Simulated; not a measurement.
The numbers below are computed, except where a source is named.
Am18+, 77 electrons, occupied as [Xe] 4f14 5d9.

Code: a radial shooting solver on a logarithmic mesh with Libxc functionals. Model: non-relativistic Kohn-Sham, PBE, spin-polarised, spherical densities, point nucleus; open shells are filled with parallel spins first (spin-orbit coupling, left out, can overturn this in heavy ions); relativity is left out, which matters for an element this heavy.

Energy parts (hartree):
| part | energy |
|---|---|
| total | -27602.7569 |
| kinetic | 27598.0363 |
| electron-nucleus | -64454.8412 |
| Hartree | 9699.0239 |
| exchange-correlation | -444.9760 |

Orbitals (lengths in bohr, moments of r in powers of bohr; <r^-3> diverges for s and p1/2):
| orbital | occ. | eigenvalue (hartree) | <r^-3> |
|---|---|---|---|
| 1s up | 1 | -3959.498 | - |
| 1s down | 1 | -3959.498 | - |
| 2s up | 1 | -702.1072 | - |
| 2s down | 1 | -702.0961 | - |
| 2p up | 3 | -680.4551 | 31100 |
| 2p down | 3 | -680.4464 | 31100 |
| 3s up | 1 | -188.5718 | - |
| 3s down | 1 | -188.5668 | - |
| 3p up | 3 | -177.9178 | 7094 |
| 3p down | 3 | -177.9130 | 7095 |
| 3d up | 5 | -158.0184 | 1295 |
| 3d down | 5 | -158.0109 | 1295 |
| 4s up | 1 | -57.88896 | - |
| 4s down | 1 | -57.88183 | - |
| 4p up | 3 | -52.91229 | 1869 |
| 4p down | 3 | -52.90442 | 1869 |
| 4d up | 5 | -43.62329 | 315.3 |
| 4d down | 5 | -43.61355 | 315.3 |
| 4f up | 7 | -30.72837 | 82.95 |
| 4f down | 7 | -30.71826 | 82.97 |
| 5s up | 1 | -22.12596 | - |
| 5s down | 1 | -22.08088 | - |
| 5p up | 3 | -20.09020 | 499.5 |
| 5p down | 3 | -20.04493 | 499.8 |
| 5d up | 5 | -16.44870 | 75.77 |
| 5d down | 4 | -16.40389 | 75.77 |
| 6s up | 0 | -11.33204 | - |
| 6s down | 0 | -11.31160 | - |
| 6p up | 0 | -10.47248 | 173.7 |
| 6p down | 0 | -10.45358 | 173.2 |

The highest occupied level is 5d down at -446.37 eV. The electron density at the nucleus is 6.195e+05 e/bohr^3. Spin moment in Bohr magnetons: 1. Virial ratio -V/T = 2.00017. Summed over all electrons, <r^2> = 15.12 bohr^2, which gives a Langevin (diamagnetic) susceptibility term of -12 x 10^-6 cm^3/mol.

Run time: the calculation behind this took 0.25 s on one thread (processor not recorded).
